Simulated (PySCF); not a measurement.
Structure with atom numbers: `[CH2:1]=[CH:2][CH2:3][C:4]([F:5])([F:6])[F:7]`. Each H is labelled by its parent atom. Ha(C1) is cis to C3; Hb(C1) is trans to C3.

GIAO PBE0/pcSseg-1 shifts (PySCF, gas phase, non-relativistic, equivalent atoms averaged), each against references optimised in the same way as the molecule (TMS, CFCl3).

On the GFN2-xTB geometry: C2 137.1, C4 135.0, C1 128.9, C3 45.1, F5/F6/F7 -82.6, H(C2) 6.24, Ha(C1) 5.66, Hb(C1) 5.66, H(C3) 2.88 ppm.

What changes on the PBE0-D3(BJ)/def2-SVP geometry?

Results:


```csv
atoms,δ (ppm),change
C2,137.1,+0.0
C4,130.6,-4.4
C1,129.6,+0.7
C3,43.0,-2.1
F5/F6/F7,-80.9,+1.7
H(C2),6.08,-0.16
Ha(C1),5.58,-0.08
Hb(C1),5.61,-0.05
H(C3),2.63,-0.25
```

Unscaled 19F shifts against computed CFCl3 carry errors that often reach 10 to 50 ppm.

Bonds between heavy atoms that differ most (equivalent bonds averaged): C1–C2 1.318 → 1.332 Å, C3–C4 1.517 → 1.510 Å, C4–F5 1.342 → 1.337 Å, C2–C3 1.501 → 1.496 Å. Mean change of bonds to hydrogen: C–H +0.014 Å.

Timing: of two timed runs behind this (PBE0/pcSseg-1 NMR shielding; inputs of 12 atoms), the shorter took 12 s of wall time and the longer 13 s, on one thread (processor not recorded).
